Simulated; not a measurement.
Input:

Input:
```yaml
crystal:
  periodic: [false, false, false]
  atoms:
    - {symbol: Sb, position_ang: [0.73895523, 0.42056291, 0.25356927]}
    - {symbol: Br, position_ang: [-0.88858656, 1.06228439, -1.43424961]}
    - {symbol: Br, position_ang: [-0.18817678, -1.67510462, 1.06476296]}
basis:
  gaussian:
    orbitals: def2-SVPD
total_charge: 1
magnetization: {spin_polarized: false}
correlation: {method: ccsd_t, electrons: outside_noble_gas}
output: {forces: true}
```

Task: What final total energy does it print?

Result: -5383.61718 Eh (CCSD(T)/def2-SVPD). The basis has 114 functions.
